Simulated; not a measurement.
Input:

Input:
```yaml
crystal:
  periodic: [false, false, false]
  atoms:
    - {symbol: C, position_ang: [0.09501344, -0.08067266, 1.26141555]}
    - {symbol: I, position_ang: [0.98121667, 1.55821321, -0.04635199]}
    - {symbol: I, position_ang: [-0.99197291, -1.54908046, -0.09644977]}
basis:
  gaussian:
    orbitals: def2-TZVPD
hamiltonian:
  xc: {name: LC-wPBE}
total_charge: -1
magnetization: {spin_polarized: true, initial_magnetization: 1}
output: {forces: true}
```

### Question
What final total energy does it print?

### Answer
-633.52631 Eh (LC-wPBE/def2-TZVPD). The basis has 155 functions.
